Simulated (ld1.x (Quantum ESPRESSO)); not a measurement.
## Cutoff test, fermium, TM

```
Element                 : Fm (Z = 100)
Generator               : ld1.x (Quantum ESPRESSO) 7.5
Type                    : norm-conserving Troullier–Martins (Kleinman–Bylander form)
Functional              : LDA (PZ)
Relativity              : scalar-relativistic
Frozen core             : [Xe] 4f14 5d10
Valence charge          : 22
Reference configuration : 5f12 6s2 6p6 6d0 7s1.5 7p0 (charge +0.5)
Partial waves           : 6p (bound): rc 2.70 bohr; 6d (bound, empty): rc 3.75 bohr; 5f (bound): rc 1.20 bohr; 6s (bound): rc 1.75 bohr
Local potential         : the s channel
Core correction         : none
```

Occupied shells without a wave of their own: 7s. They enter only through the test configuration that unscreens the potential.

The pseudo-atom Hamiltonian at the reference potential is diagonalised in spherical Bessel functions j_l(qr) that vanish at 20 bohr, with q² up to the cutoff. All-electron valence levels (Ry): 6p -2.0907, 7p -0.2182, 6d -0.2532, 5f -0.6201, 6s -4.6806, 7s -0.5136.

**Question.** How do the lowest levels (Ry) of each channel move with the cutoff, and are there ghosts?

**Answer.**

```json
{"cutoff (Ry)": "8", "p #1": "-2.0189", "p #2": "-0.2119", "p #3": "-0.0272", "d #1": "-0.2441", "d #2": "-0.0235", "f #1": "0.0235", "s #1": "-4.3844", "s #2": "-0.5372", "Σ f·Δε (mRy)": "8784.2"}
{"cutoff (Ry)": "15", "p #1": "-2.0904", "p #2": "-0.2228", "p #3": "-0.0303", "d #1": "-0.2532", "d #2": "-0.0248", "f #1": "0.0235", "s #1": "-4.5355", "s #2": "-0.5419", "Σ f·Δε (mRy)": "8045.1"}
{"cutoff (Ry)": "21", "p #1": "-2.0905", "p #2": "-0.2230", "p #3": "-0.0303", "d #1": "-0.2532", "d #2": "-0.0248", "f #1": "0.0234", "s #1": "-4.6488", "s #2": "-0.5541", "Σ f·Δε (mRy)": "7799.0"}
{"cutoff (Ry)": "35", "p #1": "-2.0908", "p #2": "-0.2231", "p #3": "-0.0304", "d #1": "-0.2532", "d #2": "-0.0248", "f #1": "0.0233", "s #1": "-4.6655", "s #2": "-0.5605", "Σ f·Δε (mRy)": "7753.4"}
{"cutoff (Ry)": "50", "p #1": "-2.0908", "p #2": "-0.2232", "p #3": "-0.0304", "d #1": "-0.2532", "d #2": "-0.0248", "f #1": "0.0233", "s #1": "-4.6784", "s #2": "-0.5610", "Σ f·Δε (mRy)": "7725.9"}
{"cutoff (Ry)": "60", "p #1": "-2.0908", "p #2": "-0.2232", "p #3": "-0.0304", "d #1": "-0.2532", "d #2": "-0.0248", "f #1": "0.0231", "s #1": "-4.6800", "s #2": "-0.5615", "Σ f·Δε (mRy)": "7720.2"}
{"cutoff (Ry)": "90", "p #1": "-2.0908", "p #2": "-0.2232", "p #3": "-0.0304", "d #1": "-0.2532", "d #2": "-0.0248", "f #1": "-0.2352", "s #1": "-4.6805", "s #2": "-0.5616", "Σ f·Δε (mRy)": "4618.6"}
{"cutoff (Ry)": "120", "p #1": "-2.0908", "p #2": "-0.2232", "p #3": "-0.0304", "d #1": "-0.2532", "d #2": "-0.0248", "f #1": "-0.5603", "s #1": "-4.6806", "s #2": "-0.5617", "Σ f·Δε (mRy)": "718.2"}
{"cutoff (Ry)": "180", "p #1": "-2.0908", "p #2": "-0.2232", "p #3": "-0.0304", "d #1": "-0.2532", "d #2": "-0.0248", "f #1": "-0.6196", "s #1": "-4.6806", "s #2": "-0.5617", "Σ f·Δε (mRy)": "5.8"}
{"cutoff (Ry)": "230", "p #1": "-2.0908", "p #2": "-0.2232", "p #3": "-0.0304", "d #1": "-0.2532", "d #2": "-0.0248", "f #1": "-0.6200", "s #1": "-4.6806", "s #2": "-0.5617", "Σ f·Δε (mRy)": "1.2"}
{"cutoff (Ry)": "350", "p #1": "-2.0908", "p #2": "-0.2232", "p #3": "-0.0304", "d #1": "-0.2532", "d #2": "-0.0248", "f #1": "-0.6201", "s #1": "-4.6806", "s #2": "-0.5617", "Σ f·Δε (mRy)": "0.0"}
{"cutoff (Ry)": "400", "p #1": "-2.0908", "p #2": "-0.2232", "p #3": "-0.0304", "d #1": "-0.2532", "d #2": "-0.0248", "f #1": "-0.6201", "s #1": "-4.6806", "s #2": "-0.5617", "Σ f·Δε (mRy)": "0.0"}
```

Result: no extra level below or beside the all-electron valence levels (p, d, f, s tested); 10 mRy is reached at 180 Ry and 1 mRy at 260 Ry.

The potential misses its own reference levels by up to 0.7 eV. Its largest configuration-test error is -1487 meV.

Time and hardware: the calculation behind this took 4.8 s of wall time on one thread (processor not recorded).
